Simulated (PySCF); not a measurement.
Match each property card to its molecule.

Structures:
1. `C[C@@H](C#C)C1=C[SiH2]C=C1`
2. `C[Si](C)(C)P`
3. `Cc1ncc[nH]1`

Card P (geometry PBE0-D3(BJ)/def2-TZVP):
- Rotational constants A, B, C: 9.019, 3.639, 2.635 GHz
- Dipole moment (B97-2/pcSseg-2): 3.64 D
- Isotropic shieldings of nuclei other than C and H, by class (GIAO B97-2/pcSseg-2): -35 (1 N), 89 (1 N) ppm
- HOMO energy (B97-2/pcSseg-2): -6.16 eV
- 13C chemical shifts (computed TMS as zero) by class (GIAO B97-2/pcSseg-2): 148.4 (1 C), 136.3 (1 C), 118.9 (1 C), 16.2 (1 C) ppm

Card Q (geometry PBE0-D3(BJ)/def2-SVP):
* Rotational constants A, B, C: 2.681, 0.890, 0.718 GHz
* Static isotropic polarisability (wB97X-D/def2-SVPD): 116.0 au
* Lowest singlet excitation (TDDFT wB97X-D/def2-SVPD): 4.52 eV (274 nm, f = 0.045)
* Point group: C1
* Vertical ionisation energy (ΔSCF wB97X-D/def2-SVPD): 8.57 eV
* 13C chemical shifts (computed TMS as zero) by class (GIAO PBE0/pcSseg-1): 171.1 (1 C), 158.8 (1 C), 136.3 (1 C), 125.8 (1 C), 88.8 (1 C), 78.6 (1 C), 34.4 (1 C), 23.1 (1 C) ppm

Card R (geometry PBE0-D3(BJ)/def2-TZVP):
* Rotational constants A, B, C: 3.083, 1.990, 1.983 GHz
* HOMO energy (PBE0/pcSseg-2): -7.06 eV
* Isotropic shieldings of nuclei other than C and H, by class (GIAO PBE0/pcSseg-2): 337 (1 Si), 572 (1 P) ppm
* Dipole moment (PBE0/pcSseg-2): 1.56 D
* 13C chemical shifts (computed TMS as zero) by class (GIAO PBE0/pcSseg-2): 2.6 (3 C) ppm
* Point group: Cs

Each SMILES stands for a single optimised conformer of the isolated species, non-relativistic unless stated; the electronic structure was computed with PySCF and density fitting. NMR classes are plain means over equivalent atoms (diastereotopic ones count apart unless rotation or inversion swaps them), as if these changed places fast.

Task: Which card belongs to which structure?

Result: P = 3, Q = 1, R = 2. What ties each card to its structure:
- 1 (card Q), C8H10Si, monoisotopic mass 134.1 u, 9 heavy atoms: 8 C in 8 classes; point group C1; the least shielded carbon (171.1 ppm) is a fully substituted alkene carbon; an asymmetric top with C = 0.718 GHz, the lowest such constant on the cards; polarisability 116.0 au for 72 electrons.
- 2 (card R), C3H11PSi, monoisotopic mass 106.0 u, 5 heavy atoms: 3 C in 1 class; point group Cs; an asymmetric top with C = 1.983 GHz; dipole 1.56 D.
- 3 (card P), C4H6N2, monoisotopic mass 82.1 u, 6 heavy atoms: 4 C in 4 classes; the least shielded carbon (148.4 ppm) is a substituted aromatic carbon; an asymmetric top with C = 2.635 GHz, the highest such constant on the cards; dipole 3.64 D.

Wall-clock times: B97-2/pcSseg-2 NMR shielding (12 atoms), 35 s; PBE0/pcSseg-2 NMR shielding (16 atoms), 65 s; PBE0/pcSseg-1 NMR shielding (19 atoms), 90 s; PBE0-D3(BJ)/def2-SVP geometry optimisation (19 atoms), 3.7 min; PBE0-D3(BJ)/def2-TZVP geometry optimisation (2 runs, 12 to 16 atoms), 2.5 to 6.2 min each; TDDFT wB97X-D/def2-SVPD (19 atoms), 9.8 min. They ran on one thread of various AMD EPYC and Arm Neoverse processors. The times give a sense of scale, and aren't a controlled comparison. The hosts were shared, so the times are rough.
